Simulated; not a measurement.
# CH5FNSi+: structure from calculated spectroscopic constants

These gas-phase data were calculated for one isomer of CH5FNSi+ at B3LYP-D3(BJ)/def2-SVP (harmonic, unscaled wavenumbers; equilibrium rotational constants with average atomic masses):

| Property | Result |
| --- | --- |
| rotational constants | 10.77, 4.486, 3.301 GHz |
| all wavenumbers above 1500 cm⁻¹ | 3465, 3253, 3127, 2364, 2329, 1705 |

Candidates:

(1) `C[Si](=[NH2+])F`, a singlet
(2) `C=[NH+][SiH2]F`, a singlet

Q: Which structure fits?

A: Candidate (2). The band at 2364 cm⁻¹ lies where the Si–H stretch is expected; (1) has no mode between 2000 and 2380 cm⁻¹.

The same quantities for all candidates:

|  | rotational constants (GHz) | wavenumbers above 1500 cm⁻¹ | E above the lowest, B3LYP-D3(BJ)/def2-SVP (kcal/mol) |
| --- | --- | --- | --- |
| (1) | 7.228, 5.895, 3.315 | 3612, 3520, 3153, 3121, 3030, 1525 | 0.0 |
| (2) | 10.77, 4.486, 3.301 | 3465, 3253, 3127, 2364, 2329, 1705 | 14.7 |

Harmonic stretches to hydrogen usually lie a few per cent above observed fundamentals. Each candidate is one conformer. Programs: an electronic-structure code.

Time and hardware: 4 timed runs behind this (inputs of 9 atoms) needed 20 to 97 s of wall time each, on 2 threads of AMD EPYC 7R43 (Zen 3). Launch command: `dft run input.yaml --threads 2 --pin off --max-ram 4350MiB --events-out events.jsonl --progress --plain --runs-dir runs`. The hosts were shared with other jobs. The program was a development build.
